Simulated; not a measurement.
Reactions of C₂H₈BGaSi, SMILES `BC=[CH][GaH][SiH3]`.

Program: an electronic-structure code. Geometries: PBE0-D4/def2-TZVP. ΔE: electronic, gas phase. CCSD(T)/CBS is the MP2 limit (def2-TZVPP, def2-QZVPP) plus CCSD(T) − MP2 in def2-TZVPP, frozen cores. This one scheme is used for every species, atoms too. Double bonds are as drawn, so ΔE can hold a change between cis and trans. Functionals use def2-TZVPP. Open shells (•) are unrestricted, without spin–orbit coupling. Spin–orbit coupling would lower the free atoms: a little for B, C, Si; clearly for Ga. For Ga outer-core shells are correlated without core-valence functions, so the limit isn't a true one: a few kJ/mol of doubt a bond, and 10 to 20 or more in all where bonds break to atoms. Scalar relativity is left out up to krypton. One conformer a species, not always the lowest.

```
                                                            reaction  PBE0-D4 (eV)  CCSD(T)/CBS(def2) (eV)
               `B/C=[CH]\[GaH][SiH3]` → B• + 2 C• + Ga• + 8 H• + Si•         45.17                   45.08
          `B/C=[CH]\[GaH][SiH3]` + `BS` → `B[S][GaH][SiH3]` + `BC=C`         -0.91                   -0.92
          `B/C=[CH]\[GaH][SiH3]` + NH₃ → `[NH2][GaH][SiH3]` + `BC=C`         -0.47                   -0.55
           `B/C=[CH]\[GaH][SiH3]` + H₂O → `B/C=C/O` + `[SiH3][GaH2]`          0.22                    0.45
          `B/C=[CH]\[GaH][SiH3]` + BH₃ → `[BH2][GaH][SiH3]` + `BC=C`          0.04                    0.09
           `B/C=[CH]\[GaH][SiH3]` + H₂S → `[SiH3][GaH][SH]` + `BC=C`         -1.09                   -1.08
`B/C=[CH]\[GaH][SiH3]` + `[SiH3]S` → `[SiH3][S][GaH][SiH3]` + `BC=C`         -1.13                   -1.15
               `B/C=[CH]\[GaH][SiH3]` + H₂ → `BC=C` + `[SiH3][GaH2]`         -0.13                   -0.10
```

Largest T1 diagnostic: 0.015, for `BS`.

Wall times of runs on species here (2 to 13 atoms): PBE0-D4/def2-TZVPP single point (16 runs), 0.05 to 6.5 s each on 2 to 4 threads, plus one NVIDIA H100 GPU for one of the runs; PBE0-D4/def2-TZVP vibrational analysis (14 runs), 0.15 s to 2.5 min each on 2 to 4 threads, plus one NVIDIA H100 GPU for one of the runs. They ran on various AMD EPYC, Arm Neoverse and Intel Xeon processors (where recorded). Some hosts and some GPUs were shared with other jobs. The program was a development build.
